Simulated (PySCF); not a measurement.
Cartesian coordinates in Å; atom numbers follow the order of the lines, from 1:
```xyz
20

C    -2.238   -0.226   -0.903
C    -0.744   -0.334   -1.207
N    -0.048   -0.313    0.067
C     1.323   -0.673    0.082
C     2.269    0.025    1.009
C     2.365    0.268   -0.469
Si   -0.984    0.499    1.286
N    -2.357    0.670    0.236
H    -2.642   -1.239   -0.695
H    -2.778    0.165   -1.782
H    -0.529   -1.269   -1.755
H    -0.422    0.504   -1.860
H     1.521   -1.743   -0.082
H     3.044   -0.572    1.497
H     1.877    0.838    1.629
H     2.007    1.231   -0.842
H     3.216   -0.149   -1.016
H    -0.459    1.824    1.755
H    -1.172   -0.325    2.528
H    -3.300    0.850    0.557
```

Geometry: PBE0-D3(BJ)/def2-SVP; GIAO shifts from PySCF, gas phase, non-relativistic, averaged over equivalent atoms.

At PBE0/pcSseg-1 (203 basis functions, 94 s wall time on 1 thread of an Intel Xeon, shared host):
```tsv
atoms	δ (ppm)
C2	50.8
C1	47.4
C4	29.3
C5/C6	7.7
N3	35.0
N8	19.5
Si7	-31.6
H18/H19	5.09
H9/H10	3.20
H11/H12	2.76
H13	2.24
H15/H16	0.46
H14/H17	0.44
H20	-0.32
```

Referencing at the same level of theory: TMS for $^{13}$C (σ = 184.41 ppm) and $^{29}$Si (σ = 351.99 ppm) and $^{1}$H (σ = 31.27 ppm); NH3 for $^{15}$N (σ = 265.67 ppm).

Question: What do these become at KT2/pcSseg-1?

Answer: 
```csv
atoms,δ at KT2/pcSseg-1,change
C2,52.1,+1.3
C1,49.8,+2.4
C4,30.7,+1.4
C5/C6,7.8,+0.1
N3,43.9,+8.9
N8,23.8,+4.3
Si7,-35.6,-4.0
H18/H19,5.35,+0.26
H9/H10,3.40,+0.20
H11/H12,2.87,+0.11
H13,2.45,+0.21
H15/H16,0.44,-0.02
H14/H17,0.47,+0.03
H20,-0.25,+0.07
```

Scale: $^{13}$C (σref 183.22), $^{29}$Si (σref 361.05), $^{1}$H (σref 31.18) vs TMS; NH3 for $^{15}$N (σref 264.30) (reference shieldings calculated alike).

The largest change is at N3 (nitrogen bonded to 2 C, Si, in a 5-membered ring). Cost: 203 basis functions, 2.5 min wall time on 1 thread of an Intel Xeon, shared host. The order of the carbon signals is the same at both levels.

Experimental scales use liquid or dissolved standards, which lie at an offset from isolated NH3 (liquid NH3: subtract about 20 ppm).
